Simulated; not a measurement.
Species: Ga II. Configuration: [Ar] 3d10 4s2. Calculated with a radial shooting solver on a logarithmic mesh with Libxc functionals: scalar-relativistic Kohn-Sham, LB94 model potential, spin-polarised, spherical densities, finite nucleus; Fermi nuclear charge, rms radius 3.9973 fm.

Unscreened Slater integrals over Kohn-Sham orbitals (cm^-1). They are taken over the spin-up orbitals. Empty in this configuration: 4p.

F0(4s,4s): 93347
F0(4s,3d): 118940
G2(4s,3d): 12681
F0(4s,3p): 120800
G1(4s,3p): 7471.2
F0(4s,3s): 121190
G0(4s,3s): 5422.2
F0(4s,4p): 82016
G1(4s,4p): 52626
F0(3d,3d): 256900
F2(3d,3d): 117950
F4(3d,3d): 73192
F0(3d,3p): 272180
F2(3d,3p): 127760
G1(3d,3p): 157470
G3(3d,3p): 95509
F0(3d,3s): 276870
G2(3d,3s): 119260
F0(3d,4p): 96956
F2(3d,4p): 19224
G1(3d,4p): 7655.9
G3(3d,4p): 6438.4
F0(3p,3p): 291430
F2(3p,3p): 145220
F0(3p,3s): 296590
G1(3p,3s): 196010
F0(3p,4p): 98022
F2(3p,4p): 16130
G0(3p,4p): 3927.1
G2(3p,4p): 4452.2
F0(3s,3s): 302240
F0(3s,4p): 98242
G1(3s,4p): 4402.3
F0(4p,4p): 74256
F2(4p,4p): 38557

The calculation behind this took 3.2 s (wall time) on one thread (processor not recorded).
